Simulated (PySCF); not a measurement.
Series: O-capped tin trimers [(RSn)3O(OH)3(HCO2)3]+. All species are isolated molecules in the gas phase. Each species was relaxed from one start; no search for lower structures was made at this level. In the def2 sets, heavy atoms carry core potentials.

The T1 excitation (TDA) from two functionals at the same geometries (PBE0-D3(BJ)/def2-SVP), both in PySCF: PBE-D3(BJ)/def2-SVP and B3LYP-D3(BJ)/def2-SVP. B3LYP has the VWN-RPA correlation part, as in Gaussian. Excitations are Tamm–Dancoff values on a coarser integration grid. The basis has no diffuse functions, so Rydberg states are missing or too high.

```
species                                   B3LYP-D3(BJ)/def2-SVP (eV)
----------------------------------------  --------------------------
R = CH3                                                         5.64
R = i-C3H7 ([(i-C3H7Sn)3O(OH)3(HCO2)3]+)                        4.89
R = CF3 ([(CF3Sn)3O(OH)3(HCO2)3]+)                              5.10
R = CF3CH2 ([(CF3CH2Sn)3O(OH)3(HCO2)3]+)                        5.69
```

**Question.** What does PBE-D3(BJ)/def2-SVP give for each?

**Answer.** 
- R = CH3: 4.84
- R = i-C3H7 ([(i-C3H7Sn)3O(OH)3(HCO2)3]+): 4.31
- R = CF3 ([(CF3Sn)3O(OH)3(HCO2)3]+): 4.44
- R = CF3CH2 ([(CF3CH2Sn)3O(OH)3(HCO2)3]+): 4.85
Over these rows, drawn at random from the members with no instability flagged (it was tested for open shells, ions and some series alone), PBE minus B3LYP-D3(BJ): mean -0.72 eV, from -0.84 eV to -0.58 eV.
